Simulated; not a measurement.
Values are calculated unless marked as measured or tabulated.
Species: Lu. Configuration: [Kr] 4d10 4f14 5s2 5p4 5d3 6s2 (not the ground configuration). Code: a radial shooting solver on a logarithmic mesh with Libxc functionals. Model: Dirac Kohn-Sham, PBE, spin-unpolarised, spherical densities, finite nucleus; open shells fill j = l - 1/2 first; Fermi nuclear charge, rms radius 5.37 fm.

Normalised radial functions P(r) = r R(r) (large component), r in bohr:

```
   r/bohr * 4f7/2, o 6s1/2, + 5d3/2 (the largest magnitude, 1.18, reaches the edge; | marks zero, & curves that meet)
 0.003279                             &o
 0.005173                             &o
 0.008228                             &o
  0.01309                             &o
  0.02065                             &
  0.03284                            o*+
  0.05181                           o * +
   0.0824                            o| * +
     0.13                             | o + *
   0.2068                             |+o           *
   0.3288                        +o   |                       *
   0.5188                        +   o|                          *
   0.8251                             |    +o             *
    1.302                             | o        *  +
     2.07                   o         |   *          +
    3.267               o             |*       +
    5.195                      o      *   +
    8.263                            o*+
```

4f7/2: eigenvalue -14.063 eV, 0 radial nodes, <r> = 0.718 bohr, 90 % of the charge inside 1.23 bohr. 6s1/2: eigenvalue -5.229 eV, 5 radial nodes at r = 0.0231, 0.0921, 0.239, 0.553, 1.39 bohr, <r> = 3.43 bohr, 90 % of the charge inside 5.08 bohr. 5d3/2: eigenvalue -3.679 eV, 2 radial nodes at r = 0.221, 0.674 bohr, <r> = 2.34 bohr, 90 % of the charge inside 3.81 bohr.

Cost: the run behind this took 0.19 s (wall time) on one thread (processor not recorded).
